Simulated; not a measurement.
Reactions of `F[C]1([GeH3])O[SiH2]1`.

Calculated with an electronic-structure code (gas phase, PBE0-D4/def2-TZVP geometries, no zero-point term in ΔE). CCSD(T)/CBS adds triple-zeta CCSD(T) − MP2 to the extrapolated MP2 energy (def2 sets, frozen cores). This one scheme is used for every species. DFT in def2-TZVPP. For Br, Ge, Se outer-core shells are correlated without core-valence functions, which leaves a few kJ/mol of doubt a bond. Scalar relativity is left out up to krypton. Each species was taken in one conformer, which may not be the lowest.

```tsv
reaction	HF/CBS(def2) (eV)	PBE0-D4 (eV)	ωB97M-V (eV)	CCSD(T)/CBS(def2) (eV)
`F[C]1([GeH3])O[SiH2]1` + HBr → `FC1(Br)O[SiH2]1` + GeH₄	0.25	0.24	0.27	0.32
`F[C]1([GeH3])O[SiH2]1` + `CO[SiH2]S` → `CO[SiH2][S][GeH3]` + `FC1O[SiH2]1`	-0.88	-0.82	-0.78	-0.76
`F[C]1([GeH3])O[SiH2]1` → `F[CH]1O[SiH2][GeH2]1`	-1.21	-1.17	-1.10	-1.13
`F[C]1([GeH3])O[SiH2]1` → `F[C@H]1O[Si@H]1[GeH3]`	-0.45	-0.53	-0.43	-0.43
`F[C]1([GeH3])O[SiH2]1` → `FC1[O][GeH2][SiH2]1`	-0.70	-0.71	-0.63	-0.63
`F[C]1([GeH3])O[SiH2]1` + HCl → `FC1(Cl)O[SiH2]1` + GeH₄	0.21	0.25	0.27	0.35
`F[C]1([GeH3])O[SiH2]1` + `CN(N)c1ccccc1` → `C[N]([GeH3])c1ccccc1` + `NC1(F)O[SiH2]1`	-1.72	-1.53	-1.57	-1.62
`F[C]1([GeH3])O[SiH2]1` + H₂Se → `[GeH3][SeH]` + `FC1O[SiH2]1`	-1.00	-0.84	-0.80	-0.78
`F[C]1([GeH3])O[SiH2]1` + `BC(=C)O` → `BC(=C)[O][GeH3]` + `FC1O[SiH2]1`	-0.62	-0.36	-0.40	-0.39
`F[C]1([GeH3])O[SiH2]1` → `[OH][Ge]1([F])[CH2][SiH2]1`	-1.86	-1.84	-1.77	-1.90
```

Largest T1 diagnostic: 0.015, for `FC1O[SiH2]1`.

Wall-clock times of runs on species here (2 to 20 atoms): PBE0-D4/def2-TZVPP single point (20 runs), 0.2 to 15 s each on 2 to 4 threads, plus one NVIDIA H100 GPU for 3 of the runs; PBE0-D4/def2-TZVP vibrational analysis (13 runs), 1.5 s to 6.5 min each on 2 to 4 threads, plus one NVIDIA H100 GPU for one of the runs. They ran on various AMD EPYC, Arm Neoverse and Intel Xeon processors (where recorded). Some hosts and some GPUs were shared, so the times are rough. The program was a development build.
